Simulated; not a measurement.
Input (wB97M-V/def2-TZVPD):

Input:
```yaml
crystal:
  periodic: [false, false, false]
  atoms:
    - {symbol: O, position_ang: [-1.70661122, 0.00559744, -0.04848578]}
    - {symbol: C, position_ang: [-0.62544763, -0.50963170, 0.24798148]}
    - {symbol: C, position_ang: [0.73169644, 0.18445807, -0.07625975]}
    - {symbol: O, position_ang: [1.85185944, 0.12879404, -0.01743342]}
    - {symbol: H, position_ang: [-1.79947861, 0.87590996, -0.50297673]}
basis:
  gaussian:
    orbitals: def2-TZVPD
hamiltonian:
  xc: {name: wB97M-V}
total_charge: 1
output: {forces: true}
```

End of the output:

```
integrals: 0.07 GiB planned
767 factors; their error is unknown
integrals: 0.11 GiB planned
234 factors; integrals over basis functions are off by at most 3.2e-5 eV
mean field: 0.75 GiB planned
mean field evaluation 1: about -6164.6221 eV, gradient 7.4e1 eV
mean field evaluation 2: about -6155.1389 eV, gradient 1.1e2 eV
mean field evaluation 4: about -6172.7353 eV, gradient 4.9e0 eV
mean field evaluation 8: about -6172.7763 eV, gradient 8.4e-2 eV
mean field evaluation 16: about -6172.7822 eV, gradient 4.4e-5 eV
mean field -6172.78224714 eV, -226.8455635204 hartree, gradient 4.4e-5 eV, S^2 0.000000; 0 other end points of the search recorded, 0 dependent functions left out
the calculation of the forces begins
reference -6172.78229414 eV, -226.8455652473 hartree; 14, 14 occupied and 149, 149 virtual orbitals, 767 factors
Total energy: -6172.78229414 eV, -226.8455652473 hartree
Atom 0 at    -1.706611     0.005597    -0.048486 Å, force    -0.009384     0.161451    -0.084103 eV/Å
Atom 1 at    -0.625448    -0.509632     0.247981 Å, force    -0.287781    -0.261550     0.128154 eV/Å
Atom 2 at     0.731696     0.184458    -0.076260 Å, force     0.777827     0.108072    -0.035355 eV/Å
Atom 3 at     1.851859     0.128794    -0.017433 Å, force    -0.545919     0.080918    -0.056606 eV/Å
Atom 4 at    -1.799479     0.875910    -0.502977 Å, force     0.065257    -0.088890     0.047909 eV/Å
Dipole moment:    -0.402850     0.464057    -0.251774 e Å
```

It need not be the lowest isomer of its formula.
